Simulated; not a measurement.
`[CH3][AlH][GeH2][CH3]` + `B[SeH]` → `B[Se][AlH][CH3]` + `[CH3][GeH3]`  (cleavage of the Al–Ge bond)

Gas-phase electronic energies from the program, PBE0-D4/def2-TZVP geometries. CCSD(T)/CBS is the MP2 limit (def2-TZVPP, def2-QZVPP) plus CCSD(T) − MP2 in def2-TZVPP, frozen cores. DFT in def2-TZVPP. B3LYP here is the variant with VWN-RPA as its local correlation; programs differ in this. For Ge, Se outer-core shells are correlated without core-valence functions, which leaves a few kJ/mol of doubt a bond. Scalar relativity is left out up to krypton. One conformer a species, not always the lowest. Close contacts that the SMILES don't draw, and that count in the energies: H···Al 1.94 Å in `B[Se][AlH][CH3]`.

`[CH3][AlH][GeH2][CH3]`:

Z-matrix (Å, degrees):
```
C
Al 1 1.955
H 1 1.092 2 113.3
H 1 1.096 2 110.6 3 121.5
H 1 1.096 2 110.5 3 -121.4
Ge 2 2.484 1 119.9 3 -179.2
H 2 1.593 1 120.7 3 0.8
C 6 1.969 2 114.3 1 -0.8
H 6 1.549 2 110.8 1 121.2
H 6 1.549 2 110.9 1 -122.8
H 8 1.091 6 110.3 2 -60.0
H 8 1.091 6 110.4 2 179.9
H 8 1.091 6 110.3 2 59.7
```

`B[SeH]`:

Cartesian coordinates in Å:
```
B 0.187 0.596 0.128
Se 0.332 -1.086 -0.739
H -0.697 0.818 0.893
H 1.028 1.393 -0.146
H -0.849 -1.721 -0.136
```

`B[Se][AlH][CH3]`:

```xyz
10

B     0.763   -1.841    0.319
Se    1.649   -1.178   -1.202
Al    0.640    0.545    0.093
C    -1.110    1.205   -0.444
H     0.198   -1.057    1.102
H     0.664   -2.977    0.652
H     1.579    1.247    1.155
H    -1.701    0.442   -0.956
H    -0.999    2.049   -1.133
H    -1.683    1.566    0.415
```

`[CH3][GeH3]`:

Cartesian coordinates in Å:
```
C -0.273 0.470 0.882
Ge 0.242 -0.416 -0.781
H 0.099 -0.091 1.740
H 0.141 1.478 0.918
H -1.359 0.536 0.954
H 1.774 -0.516 -0.883
H -0.279 0.376 -1.994
H -0.346 -1.837 -0.836
```

```json
{"level": "PBE-D4", "ΔE (kcal/mol)": "-24.1"}
{"level": "B3LYP-D4", "ΔE (kcal/mol)": "-22.7"}
{"level": "SCS-MP2/def2-TZVPP", "ΔE (kcal/mol)": "-25.5"}
{"level": "CCSD/def2-TZVPP", "ΔE (kcal/mol)": "-23.7"}
{"level": "CCSD(T)/def2-TZVPP", "ΔE (kcal/mol)": "-24.8"}
{"level": "SCS-MP2/def2-QZVPP", "ΔE (kcal/mol)": "-26.2"}
{"level": "HF/CBS(def2)", "ΔE (kcal/mol)": "-21.1"}
{"level": "CCSD/CBS(def2)", "ΔE (kcal/mol)": "-24.8"}
```

Question: What does CCSD(T)/CBS give? (Best estimate.)

Answer: The calculation gave: -25.9 kcal/mol. The listed levels differ from it by 1.8, 3.2, 0.4, 2.2, 1.1, -0.3, 4.8, 1.1 kcal/mol.

Largest T1 diagnostic among the species: 0.014.

In def2-TZVPP, CCSD(T) changes the Hartree–Fock value by −3.9 kcal/mol (the triples alone add −1.1 kcal/mol) and MP2 changes it by −6.4 kcal/mol. The D4 term adds −0.9 kcal/mol with B3LYP and −0.4 kcal/mol with PBE0; it sums over pairs of atoms, weighted by their polarisabilities, and B3LYP, whose exchange is more repulsive, gets the larger term. From PBE to PBE0 (25 % exact exchange), in def2-TZVPP and without D4, ΔE moves by −0.8 kcal/mol.

CCSD(T)/CBS has its own doubt, a few kJ/mol and more with outer-core shells, so smaller differences from it don't rank the levels.

Wall-clock times of runs on species here (5 to 13 atoms): PBE-D4/def2-TZVPP single point (4 runs), 1.3 to 3.2 s each on 2 to 4 threads; PBE0-D4/def2-TZVPP single point (4 runs), 1.2 to 3.9 s each on 2 to 4 threads; MP2/def2-QZVPP single point (3 runs), 18 to 33 s each on 2 to 4 threads; PBE0-D4/def2-TZVP relaxation (4 runs), 9.5 s to 1.8 min each on 2 to 4 threads; CCSD(T)/def2-TZVPP single point (4 runs), 9.5 s to 4.2 min each on 2 to 4 threads; CCSD(T)/def2-QZVPP single point, 3.2 min on 2 threads. They ran on Arm Neoverse V1 or Arm Neoverse V2 (where recorded). Some hosts were shared, so the times are rough. The program was a development build.
